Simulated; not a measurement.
The structure below was handed to an optimiser as a first guess. C4H5Si (intended: SMILES [C]1=CC=C[SiH2]1), all coordinates scaled by 0.88.

```xyz
10

C      0.6193    -1.1781    -0.2054
C     -0.5262    -1.1266    -0.3983
C     -1.0538     0.0349    -0.1824
C     -0.3174     0.8804     0.1770
Si     1.2328     0.2736     0.2969
H     -1.0769    -1.8452    -0.6856
H     -1.9899     0.1566    -0.3200
H     -0.6153     1.7627     0.3573
H      2.0529     0.7980    -0.5423
H      1.6745     0.2436     1.5028
```
Charge 0, spin multiplicity 2.

Task: Describe the outcome of relaxing it with PBE0/def2-TZVP, unrestricted as run.

Result: After 7 energy evaluations the energy has fallen by 156.0 kcal/mol and the intended bonds are there. The end point (Cs): minimum.

Final geometry:
```xyz
10

C      0.7116    -1.3521    -0.2314
C     -0.5933    -1.2957    -0.4548
C     -1.1869     0.0475    -0.2038
C     -0.3643     1.0268     0.2082
Si     1.3560     0.3010     0.3278
H     -1.2186    -2.1199    -0.7894
H     -2.2542     0.1884    -0.3609
H     -0.7194     2.0291     0.4113
H      2.3447     0.8967    -0.6063
H      1.9244     0.2782     1.6994
```

At the end point <S²> = 0.78. Bonds are judged by distance (1.2 times the sum of covalent radii, 1.32 for bridging hydrogen, 1.5 where pieces are held stiffly; atoms across a flat four-ring of two O, N, S or halogen bridges, and doubly bridged s-block atoms, are not joined).
